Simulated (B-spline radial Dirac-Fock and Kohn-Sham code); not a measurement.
What relativity does to the binding energies of Np³²⁺

System: Np³²⁺, [Kr] 4d10 4f14 5s1.

Both columns are ΔSCF binding energies of the configuration average from a radial atomic solver: non-relativistic Hartree-Fock with a point nucleus, and Dirac-Fock with a finite nucleus and the Coulomb interaction alone, averaged over the two j levels with weights 2j+1.

```csv
shell,Hartree-Fock (eV),Dirac-Fock (eV),shift (eV),shift (%)
1s,104311.9,120433.1,+16121.18,+15.45
2s,19049.8,23523.7,+4473.87,+23.49
2p,18445.0,20001.5,+1556.54,+8.44
3s,5556.2,6725.5,+1169.26,+21.04
3p,5261.0,5721.5,+460.54,+8.75
3d,4716.9,4705.9,-11.05,-0.23
4p,1954.3,2088.7,+134.40,+6.88
4d,1698.8,1703.5,+4.66,+0.27
4f,1345.9,1321.5,-24.41,-1.81
5s,1036.5,1148.9,+112.35,+10.84
```

Relativity binds 1s, 2s, 2p, 3s, 3p, 4p, 4d, 5s more strongly, among those listed most of all 2s in relative terms, and 3d, 4f more weakly, because the contracted s and p shells screen the nucleus better.

Values without a named source are computed, but for edge energies of neutral atoms, which are taken from tables.
